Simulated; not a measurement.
Ne V, 6 electrons, occupied as [He] 2s2 2p2 (the NIST ground configuration). Method: Dirac Kohn-Sham, LDA (Slater exchange, VWN5 correlation), spin-unpolarised, spherical densities, finite nucleus; open shells fill j = l - 1/2 first; Fermi nuclear charge, rms radius 3.0055 fm; computed with a radial shooting solver on a logarithmic mesh with Libxc functionals.

Normalised radial functions P(r) = r R(r) (large component), r in bohr:

r         1s1/2   2p3/2    3s1/2
0.01249  0.6706  0.0056   0.0823
0.01575  0.8182  0.0087   0.1003
0.0197   0.9835  0.0134   0.1204
0.02484  1.1778  0.0208   0.1437
0.03133  1.3918  0.0321   0.1690
0.0392   1.6099  0.0483   0.1940
0.04943  1.8340  0.0731   0.2181
0.06185  2.0296  0.1078   0.2363
0.07799  2.1841  0.1589   0.2446
0.09758  2.2572  0.2272   0.2363
0.1231   2.2241  0.3217   0.2031
0.1552   2.0601  0.4435   0.1380
0.1942   1.7788  0.5860   0.0412
0.2448   1.3910  0.7521  -0.0907
0.3063   0.9808  0.9145  -0.2338
0.3863   0.5914  1.0581  -0.3680
0.4833   0.3054  1.1402  -0.4419
0.6095   0.1233  1.1339  -0.4125
0.7686   0.0375  1.0178  -0.2428
0.9616   0.0085  0.8148   0.0443
1.213    0.0012  0.5566   0.3985
1.517    0.0001  0.3216   0.6796
1.913    0.0000  0.1442   0.7903
2.394    0.0000  0.0502   0.6888
3.019    0.0000  0.0117   0.4489
3.807    0.0000  0.0017   0.2120
4.763    0.0000  0.0002   0.0717
6.007    0.0000  0.0000   0.0148

1s1/2: eigenvalue -947.07 eV, 0 radial nodes, <r> = 0.158 bohr, 90 % of the charge inside 0.283 bohr. 2p3/2 (empty): eigenvalue -109.15 eV, 0 radial nodes, <r> = 0.707 bohr, 90 % of the charge inside 1.16 bohr. 3s1/2 (empty): eigenvalue -40.946 eV, 2 radial nodes at r = 0.210, 0.933 bohr, <r> = 2.08 bohr, 90 % of the charge inside 3.04 bohr.

Timing: the calculation behind this took 0.06 s on one thread (processor not recorded).
